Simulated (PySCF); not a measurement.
**Dipole response of Fm⁵⁷⁺ (fermium, charge +57)**

[Kr] 4d7, high-spin 4F determinant. Computed with PySCF 2.14 in an uncontracted even-tempered set (18 s from 8.3 bohr⁻², ratio 2.5; 14 p from 11 bohr⁻², ratio 2.5; 8 d from 11 bohr⁻², ratio 2.5; 4 f from 50 bohr⁻², ratio 2.7; 3 g from 75 bohr⁻², ratio 2.7), with scalar relativity by spin-free X2C-1e. Coupled (time-dependent) response in atomic units; α is the mean over directions.

| method | mean α (bohr³) | C₆ (like pair) | S(−4) |
| --- | --- | --- | --- |
| UHF | 0.006434 | 0.0009940 | 1.196e-05 |

S(−4) is the Cauchy moment in α(ω) = α(0) + S(−4) ω² + …

Spin-orbit coupling is absent.

α(iu) at UHF:

```csv
u (hartree),α(iu) (bohr³)
0,0.006434
3.00,0.006329
6.00,0.006042
12.0,0.005196
18.0,0.004342
24.0,0.003643
30.0,0.003102
45.0,0.002221
60.0,0.001713
90.0,0.001161
150,0.0006855
```

A single London oscillator, α(iu) = α/(1 + u²/ω²), gives C₆ = (3/4) ω α². Matching the computed C₆ needs ω = 4 × 0.0009940 / (3 × 0.006434²) = 32.0 hartree.

For an ion, C₆ is the dispersion term alone; charge-induced terms of lower order in 1/R come first.

Spin-orbit coupling is strong in this species (close to jj coupling), so the high-spin LS determinant is a model state, not a physical level.
